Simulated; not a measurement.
Two members of one family (Ln(SMe)3), computed with an electronic-structure code in the gas phase; def2 core potentials for Nd, Pr, no spin–orbit coupling. The two geometries come from different levels. HOMO and LUMO are taken over both spins. With an open 4f shell the SCF may have ended above the lowest state. The structures are stationary points that may keep the symmetry of their start.

First: Pr(SMe)3 (triplet, charge 0, r2SCAN-D4/def2-SVP geometry).

```tsv
atom	x (Å)	y (Å)	z (Å)
Pr1	-0.9729	0.5913	0.7112
S2	-1.9333	0.8750	-1.7305
C3	-0.5393	-0.2400	-2.1196
H4	0.1154	-0.4931	-1.2431
H5	0.1403	0.2188	-2.8535
H6	-0.9060	-1.1976	-2.5184
S7	-2.2268	-0.9845	2.3868
C8	-0.6928	-1.9651	2.2225
H9	0.0823	-1.5006	1.5565
H10	-0.9097	-2.9566	1.7986
H11	-0.1963	-2.0870	3.1966
S12	1.6352	0.8226	1.0009
C13	1.6045	2.0308	-0.3737
H14	0.5828	2.2111	-0.7810
H15	2.2171	1.6738	-1.2159
H16	1.9995	3.0011	-0.0373
```

```csv
level,HOMO (eV),LUMO (eV),gap (eV)
PBE-D4/def2-SVP,-4.49,-3.90,0.58
PBE-D4/def2-TZVP,-4.62,-4.03,0.59
PBE0-D4/def2-TZVP,-6.45,-2.21,4.24
```

Metal–donor distances: 3 × S 2.62 to 2.64 Å, 3 × C 2.98 to 3.15 Å.

Second: Nd(SMe)3 (quartet, charge 0, PBE-D4/def2-SVP geometry).

```xyz
16

Nd    0.0845   -0.7155   -1.0042
S     2.6228   -0.8826   -0.2556
C     1.9711   -0.0393    1.2353
H     0.8775    0.2418    1.1813
H     2.4960    0.9221    1.4096
H     2.0894   -0.6787    2.1312
S    -1.3517   -2.9186   -1.1447
C    -2.4245   -2.0012    0.0217
H    -2.0515   -0.9666    0.2872
H    -2.5181   -2.5458    0.9816
H    -3.4364   -1.8420   -0.4015
S    -1.1796    1.5605   -0.5000
C     0.4307    2.3356   -0.9185
H     1.2498    1.5964   -1.1480
H     0.8105    2.9404   -0.0701
H     0.3297    2.9936   -1.8053
```

Task: Estimate how these quantities change from the first to the second (second minus first).

Result: 
```
            level  Δ HOMO (eV)  Δ LUMO (eV)  Δ gap (eV)
  PBE-D4/def2-SVP        -0.72        -0.28        0.44
 PBE-D4/def2-TZVP        -0.72        -0.22        0.50
PBE0-D4/def2-TZVP        -0.05        -0.20       -0.16
```

Metal–donor distances: 3 × S 2.63 to 2.65 Å, 3 × C 3.00 to 3.07 Å.

Wall-clock times with 16 atoms in the input: PBE-D4/def2-SVP single point (2 runs), 39 to 91 s each; PBE-D4/def2-TZVP single point (2 runs), 1.8 to 2.6 min each; PBE-D4/def2-SVP relaxation, 4.6 min; PBE0-D4/def2-TZVP single point (2 runs), 4 to 19 min each; r2SCAN-D4/def2-SVP relaxation, 58 min. They ran on 4 threads of AMD EPYC or AMD EPYC 7R43. Launch command of the longest: `dft run in.yaml --threads 4 --pin off --events-out ev --progress --plain --max-ram 6963MiB`. This isn't a like-for-like benchmark. The hosts were shared, and the program was a development build.
